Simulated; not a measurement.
Reactions of C2H8BGaO, SMILES `[CH3][GaH][BH]CO`.

Isolated molecules relaxed with PBE0-D4/def2-TZVP; ΔE leaves out vibrations. CCSD(T)/CBS adds triple-zeta CCSD(T) − MP2 to the extrapolated MP2 energy (def2 sets, frozen cores). This one scheme is used for every species. For Ga, Ge outer-core shells are correlated without core-valence functions, which leaves a few kJ/mol of doubt a bond. Scalar relativity is left out up to krypton. Each species was taken in one conformer, which may not be the lowest. Close contacts that the SMILES don't draw, and that count in the energies: O···Ga 2.46 Å in `[CH3][GaH][BH]CO`; O···B 1.68 Å in `BCO`.

**Question.** Order these by ΔE at CCSD(T)/CBS, lowest first. (Best estimate.)
A. `[CH3][GaH][BH]CO` + H₂ → `BCO` + `[CH3][GaH2]`
B. `[CH3][GaH][BH]CO` + `N=CF` → `OC/N=C\F` + `[BH2][GaH][CH3]`
C. `[CH3][GaH][BH]CO` + CH₃OH → `[CH3][GaH][CH2]O` + `BCO`
D. `[CH3][GaH][BH]CO` → `[BH2][GaH][O]CC`
E. `[CH3][GaH][BH]CO` + `[CH3][GeH2][C]#N` → `[CH3][GaH][GeH2][C]#N` + `CBCO`
F. `[CH3][GaH][BH]CO` + H₂O → `OBCO` + `[CH3][GaH2]`
G. `[CH3][GaH][BH]CO` + `[F][GeH2][F]` → `OCBF` + `[CH3][GaH][GeH2][F]`

**Answer.** F (-1.43 eV), G (-1.15 eV), E (-0.58 eV), D (-0.30 eV), A (-0.12 eV), C (+0.32 eV), B (+0.58 eV).

Largest T1 diagnostic: 0.014, for `[BH2][GaH][O]CC`.

Wall-clock times of runs on species here (2 to 13 atoms): PBE0-D4/def2-TZVP relaxation (18 runs), 0.15 s to 4.6 min each on 2 to 4 threads, plus one NVIDIA H100 GPU for 3 of the runs; PBE0-D4/def2-TZVP vibrational analysis (13 runs), 0.15 s to 4.5 min each on 2 to 4 threads. They ran on various AMD EPYC and Arm Neoverse processors (where recorded). Some hosts and some GPUs were shared with other jobs. The program was a development build.
